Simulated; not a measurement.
Reactions of CH2ClNSn (`N#[C][SnH2][Cl]`).

Program: an electronic-structure code. Geometries: PBE0-D4/def2-TZVP. ΔE: electronic, gas phase. CCSD(T)/CBS is the MP2 limit (def2-TZVPP, def2-QZVPP) plus CCSD(T) − MP2 in def2-TZVPP, frozen cores. This one scheme is used for every species. Elements past krypton have def2 core potentials. For In, Se, Sn outer-core shells are correlated without core-valence functions, which leaves a few kJ/mol of doubt a bond. Scalar relativity is left out up to krypton. Each species was taken in one conformer, which may not be the lowest.

**Question.** Order these by ΔE at CCSD(T)/CBS, lowest first. (An estimate is asked.)
A. `N#[C][SnH2][Cl]` + H₂S → `[SH][SnH2][Cl]` + `C#N`
B. `N#[C][SnH2][Cl]` + `[Cl][InH2]` → `[Cl][SnH2][Cl]` + `N#[C][InH2]`
C. `N#[C][SnH2][Cl]` + H₂O → `N#CO` + `[Cl][SnH3]`
D. `N#[C][SnH2][Cl]` + H₂Se → `[Cl][SnH2][SeH]` + `C#N`
E. `N#[C][SnH2][Cl]` + `O[SiH3]` → `[SiH3][O][SnH2][Cl]` + `C#N`
F. `N#[C][SnH2][Cl]` + `C#N` → `N#[C][SnH2][C]#N` + HCl

**Answer.** D (-0.67 eV), A (-0.46 eV), E (-0.26 eV), B (+0.12 eV), F (+0.70 eV), C (+1.23 eV).

Largest T1 diagnostic: 0.015, for `N#[C][InH2]`.

Wall times of runs on species here: PBE0-D4/def2-TZVP vibrational analysis (16 runs), 0.8 s to 1.7 min each. They ran on 2 to 4 threads of various AMD EPYC, Arm Neoverse and Intel Xeon processors (where recorded), plus one NVIDIA H100 GPU for one of the runs. Some shared hosts and GPUs; development build.
